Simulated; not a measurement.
`FC/C=C/Br` and `F/C=C/Br` differ in one atom or group.

PBE0-D4/def2-TZVP geometries, multiplicity 1. Each molecule was computed in one conformer, which needn't be the lowest.

Scalar relativity is left out up to krypton.

```json
{"property": "HOMO energy (B3LYP/def2-TZVPP) / eV", "`FC/C=C/Br`": "-7.35"}
{"property": "LUMO energy (ωB97M-V/def2-TZVPP) / eV", "`FC/C=C/Br`": "1.45"}
{"property": "size of the dipole moment (PBE/def2-TZVPP) / D", "`FC/C=C/Br`": "1.51"}
{"property": "HOMO–LUMO gap (ωB97M-V/def2-TZVPP) / eV", "`FC/C=C/Br`": "11.18"}
{"property": "LUMO energy (B3LYP/def2-TZVPP) / eV", "`FC/C=C/Br`": "-0.91"}
{"property": "HOMO energy (ωB97M-V/def2-TZVPP) / eV", "`FC/C=C/Br`": "-9.74"}
```

(1) What does the change do to each property? (Estimate.)

## Answers

(1) Computed: 
| property | `F/C=C/Br` | shift |
| --- | --- | --- |
| HOMO energy (B3LYP/def2-TZVPP) / eV | -7.12 | 0.23 |
| LUMO energy (ωB97M-V/def2-TZVPP) / eV | 1.91 | 0.46 |
| size of the dipole moment (PBE/def2-TZVPP) / D | 0.16 | -1.35 |
| HOMO–LUMO gap (ωB97M-V/def2-TZVPP) / eV | 11.43 | 0.25 |
| LUMO energy (B3LYP/def2-TZVPP) / eV | -0.51 | 0.40 |
| HOMO energy (ωB97M-V/def2-TZVPP) / eV | -9.52 | 0.22 |

With PBE0 the HOMO rises by 0.24 eV and the LUMO rises by 0.44 eV, so the gap widens by about 0.20 eV. PBE moves the HOMO by 0.31 eV and ωB97M-V by 0.22 eV. The zero-point energy changes by -75.6 kJ/mol with -9 modes. Dipoles are sizes alone; their direction can turn.

B3LYP here is the variant with VWN-RPA as its local correlation; programs differ in this.

Spin–orbit coupling is left out; it splits and shifts lone-pair levels of the heavy atoms by tenths of an eV.

Positive LUMOs are unbound, so they and the gaps depend on the basis.

Wall-clock times of runs on species here (6 to 9 atoms): PBE0-D4/def2-TZVPP single point (2 runs), 2.6 to 3.6 s each; B97M-V/def2-TZVPP single point (2 runs), 6.5 to 11 s each; wB97M-V/def2-TZVPP single point (2 runs), 8 to 11 s each; PBE0-D4/def2-TZVP relaxation (2 runs), 26 to 31 s each; PBE0-D4/def2-TZVP vibrational analysis (2 runs), 92 s to 1.9 min each. They ran on 2 to 4 threads of AMD EPYC 7B13 or Arm Neoverse V1. The hosts were shared with other jobs. The program was a development build.
